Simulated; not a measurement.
Results of a calculation; reference values are marked as such.
Species: Pd2+. Configuration: [Kr] 4d8. Level of theory: scalar-relativistic Kohn-Sham, AM05, spin-polarised, spherical densities, point nucleus; open shells are filled with parallel spins first (spin-orbit coupling, left out, can overturn this in heavy ions) (a radial shooting solver on a logarithmic mesh with Libxc functionals).

Normalised radial functions P(r) = r R(r), r in bohr:

| r | 4s up | 5s up |
|---|---|---|
| 0.002563 | 0.0993 | 0.0349 |
| 0.003391 | 0.1241 | 0.0436 |
| 0.004522 | 0.1537 | 0.0540 |
| 0.005984 | 0.1855 | 0.0652 |
| 0.007981 | 0.2189 | 0.0769 |
| 0.01056 | 0.2469 | 0.0868 |
| 0.01408 | 0.2630 | 0.0924 |
| 0.01863 | 0.2544 | 0.0893 |
| 0.02485 | 0.2052 | 0.0720 |
| 0.03289 | 0.1049 | 0.0367 |
| 0.04386 | -0.0547 | -0.0195 |
| 0.05803 | -0.2416 | -0.0851 |
| 0.0774 | -0.4002 | -0.1406 |
| 0.1024 | -0.4221 | -0.1474 |
| 0.1366 | -0.2177 | -0.0740 |
| 0.1807 | 0.1808 | 0.0671 |
| 0.2411 | 0.5798 | 0.2045 |
| 0.3189 | 0.6308 | 0.2116 |
| 0.4254 | 0.1543 | 0.0269 |
| 0.5674 | -0.6209 | -0.2443 |
| 0.7507 | -1.1457 | -0.3600 |
| 1.001 | -1.1144 | -0.1654 |
| 1.325 | -0.7002 | 0.2400 |
| 1.767 | -0.2828 | 0.6126 |
| 2.338 | -0.0736 | 0.7219 |
| 3.118 | -0.0102 | 0.5575 |
| 4.126 | -0.0007 | 0.2925 |
| 5.503 | 0.0000 | 0.0943 |
| 7.281 | 0.0000 | 0.0177 |

4s up: eigenvalue -110.92 eV, 3 radial nodes at r = 0.0401, 0.161, 0.452 bohr, <r> = 0.943 bohr, 90 % of the charge inside 1.37 bohr. 5s up (empty): eigenvalue -20.424 eV, 4 radial nodes at r = 0.0401, 0.160, 0.438, 1.13 bohr, <r> = 2.56 bohr, 90 % of the charge inside 3.72 bohr.

The calculation behind this took 0.31 s of wall time on one thread (processor not recorded).
